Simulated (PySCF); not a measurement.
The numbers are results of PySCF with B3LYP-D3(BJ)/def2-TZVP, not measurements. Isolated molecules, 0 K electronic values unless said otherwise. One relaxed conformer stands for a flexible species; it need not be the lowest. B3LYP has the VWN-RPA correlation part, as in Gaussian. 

Reference species (SMILES): `CC1(C)C=C1` (neutral, multiplicity 1).

| Quantity | Result |
|---|---|
| HOMO–LUMO gap | 6.87 eV |

Changed species: `C=CCC=C` (C–C–C–C torsion 117°, C–C–C–C torsion 117°).

**Question.** Predict the effect on the HOMO–LUMO gap.

**Answer.** the HOMO–LUMO gap falls by 0.10 eV, to 6.77 eV.
